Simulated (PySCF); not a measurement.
SMILES C=[CH][Al]([CH]=C)[N](C)C (GFN2-xTB optimised geometry):

```
20

Al    -0.435     0.421     0.000
C     -1.459     2.124     0.000
C     -2.725     2.231     0.402
H     -0.975     3.044    -0.337
H     -3.273     3.166     0.403
H     -3.278     1.371     0.755
C      1.549     0.421     0.000
C      2.215     1.546     0.257
H      2.148    -0.470    -0.203
H      3.296     1.614     0.274
H      1.694     2.471     0.468
N     -1.281    -1.172    -0.012
C     -0.697    -2.374     0.555
C     -2.599    -1.420    -0.565
H     -1.308    -2.764     1.379
H     -0.602    -3.166    -0.198
H      0.295    -2.136     0.942
H     -2.558    -2.176    -1.360
H     -3.296    -1.779     0.203
H     -2.987    -0.493    -0.987
```

Level of theory: PBE0/def2-SVP (PySCF 2.14.0).

What are the frontier orbital energies and the dipole moment?

HOMO-2 -7.71 eV, HOMO-1 -7.64 eV, HOMO -6.03 eV, LUMO -0.97 eV, LUMO+1 0.21 eV; dipole moment 0.40 D.

On the same geometry PBE/def2-SVP (PySCF) gives HOMO-2 -6.55 eV, HOMO-1 -6.29 eV, HOMO -4.80 eV, LUMO -1.80 eV, LUMO+1 -0.83 eV; dipole moment 0.53 D.

Meta-Löwdin charges at PBE0/def2-SVP: Al1 0.75, C2 -0.36, C3 -0.18, H4 0.10, H5 0.10, H6 0.10, C7 -0.36, C8 -0.18, H9 0.10, H10 0.10, H11 0.09, N12 -0.42, C13 -0.18, C14 -0.18, H15 0.09, H16 0.08, H17 0.10, H18 0.09, H19 0.08, H20 0.10.
